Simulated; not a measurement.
Reactions of H$_{6}$NSbSi, SMILES `[NH2][SbH][SiH3]`.

Isolated molecules relaxed with PBE0-D4/def2-TZVP; ΔE leaves out vibrations. CBS: MP2 limit from def2 TZ/QZ plus the TZ coupled-cluster correction, frozen cores. This one scheme is used for every species. def2 core potentials past Kr. For Sb, Te outer-core shells are correlated without core-valence functions, which leaves a few kJ/mol of doubt a bond. One conformer a species, not always the lowest.

```json
{"reaction": "`[NH2][SbH][SiH3]` → `[SiH3][NH][SbH2]`", "CCSD(T)/CBS(def2) (kJ/mol)": "?"}
{"reaction": "`[NH2][SbH][SiH3]` + H₂O → `[OH][SbH][SiH3]` + NH₃", "CCSD(T)/CBS(def2) (kJ/mol)": "-16"}
{"reaction": "`[NH2][SbH][SiH3]` → `N[SiH2][SbH2]`", "CCSD(T)/CBS(def2) (kJ/mol)": "?"}
{"reaction": "`[NH2][SbH][SiH3]` + CH₃OH → `C[O][SbH][NH2]` + SiH₄", "CCSD(T)/CBS(def2) (kJ/mol)": "-1"}
{"reaction": "`[NH2][SbH][SiH3]` + HCl → `[SiH3][SbH][Cl]` + NH₃", "CCSD(T)/CBS(def2) (kJ/mol)": "-90"}
{"reaction": "`[NH2][SbH][SiH3]` + CH₃OH → `C[O][SbH][SiH3]` + NH₃", "CCSD(T)/CBS(def2) (kJ/mol)": "-21"}
{"reaction": "`[NH2][SbH][SiH3]` + `CC[TeH]` → `CC[Te][SiH3]` + `[NH2][SbH2]`", "CCSD(T)/CBS(def2) (kJ/mol)": "-29"}
{"reaction": "`[NH2][SbH][SiH3]` + H₂ → `[NH2][SbH2]` + SiH₄", "CCSD(T)/CBS(def2) (kJ/mol)": "11"}
{"reaction": "`[NH2][SbH][SiH3]` + CH₃OH → `[NH2][SbH][CH2]O` + SiH₄", "CCSD(T)/CBS(def2) (kJ/mol)": "?"}
{"reaction": "`[NH2][SbH][SiH3]` + H₂S → `[NH2][SbH][SH]` + SiH₄", "CCSD(T)/CBS(def2) (kJ/mol)": "-32"}
```

(1) Fill in the missing values. (Estimate.)

Largest T1 diagnostic: 0.014, for `[OH][SbH][SiH3]`.

## Answers

(1) The program gave: `[NH2][SbH][SiH3]` → `[SiH3][NH][SbH2]`: -26.7 kJ/mol; `[NH2][SbH][SiH3]` → `N[SiH2][SbH2]`: -68.0 kJ/mol; `[NH2][SbH][SiH3]` + CH₃OH → `[NH2][SbH][CH2]O` + SiH₄: +52.7 kJ/mol.

Wall times of runs on species here (2 to 12 atoms): PBE0-D4/def2-TZVP relaxation (19 runs), 0.15 to 68 s each; PBE0-D4/def2-TZVP vibrational analysis (17 runs), 0.15 s to 5.2 min each. They ran on 2 to 4 threads of various AMD EPYC, Arm Neoverse and Intel Xeon processors (where recorded). Some hosts were shared, and the program was a development build.
